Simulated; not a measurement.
Cl4F2Ga2, singlet, geometry from GFN2-xTB (such geometries of metal compounds can be far from the true shape). Base run: PBE/6-31G.

Input for the program:
Input:
```yaml
crystal:
  periodic: [false, false, false]
  atoms:
    - {symbol: Ga, position_ang: [1.61342749, 0.00143415, 0.00081136]}
    - {symbol: Ga, position_ang: [-1.61342749, -0.00143415, -0.00081136]}
    - {symbol: F, position_ang: [-0.00110633, 1.24695478, -0.00411769]}
    - {symbol: Cl, position_ang: [2.33949676, 0.00845802, 1.93276290]}
    - {symbol: Cl, position_ang: [2.34145082, -0.00429719, -1.93040894]}
    - {symbol: F, position_ang: [0.00110633, -1.24695478, 0.00411769]}
    - {symbol: Cl, position_ang: [-2.34145082, 0.00429719, 1.93040894]}
    - {symbol: Cl, position_ang: [-2.33949676, -0.00845802, -1.93276290]}
basis:
  gaussian:
    orbitals: 6-31G
hamiltonian:
  xc: pbe
```

Each row names what was changed in the base input (with any setting that the change needs).

```csv
change,ΔE vs base (kcal/mol)
base,0.000
lower_state_search = off,0.000
"point_charge = charge:0.5 position_ang:-0.5036, -3.5584, -4.8478",-0.91
"point_charge = charge:-1.0 position_ang:1.4923, -0.9598, -5.7679",-0.381
forces = on,0.000
lower_state_search = full,0.000
fitting.mean_field = cc-pVTZ-JKFIT,___
accuracy = high,-0.001
"final_grid = 6, 12, 29",0.012
"final_grid = 14, 28, 59",-0.002
fitting.mean_field = def2-universal-JKFIT,___
```

### Question
What belongs in the gaps?

### Answer

- fitting.mean_field = cc-pVTZ-JKFIT, ΔE vs base (kcal/mol): -0.204
- fitting.mean_field = def2-universal-JKFIT, ΔE vs base (kcal/mol): -0.078
